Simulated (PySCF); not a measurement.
# Working out the ionisation energy of At

At [Xe] 4f14 5d10 6s2 6p5 (2P) → At⁺ [Xe] 4f14 5d10 6s2 6p4 (3P). Computed with PySCF 2.14 in cc-pVTZ-PP with ECP60MDF (5s4p3d1f, 39 functions), with scalar relativity through the core potential. Frozen: 5s2 5p6 5d10. Energies in hartree (1 hartree = 27.21139 eV):

| part | At (lower) | At⁺ (upper) |
| --- | --- | --- |
| UHF | -261.360064 | -261.028009 |
| CCSD correlation | -0.114266 | -0.088138 |
| (T) | -0.003128 | -0.002049 |

What does Hartree-Fock give?

(-261.028009) − (-261.360064) = 0.332055 hartree = 9.036 eV.

What do CCSD and CCSD(T) give?

The CCSD correlation energies differ by 0.026128 hartree = 0.711 eV and the triples by 0.001079 hartree = 0.029 eV, so CCSD gives 9.747 eV and CCSD(T) 9.776 eV.

Reference: 9.318 eV (measured; NIST Atomic Spectra Database, ionization energies), between the lowest levels; spin-orbit coupling is absent from the calculation.

What remains against the reference includes basis incompleteness, the frozen core and higher excitations.

Run times: of two of the runs behind this (PySCF), the shorter needed 0.27 s of wall time and the longer 0.32 s, on one thread of AMD EPYC 9R14. The hosts were shared with other jobs. Work shared with other runs, such as the integrals, isn't counted.
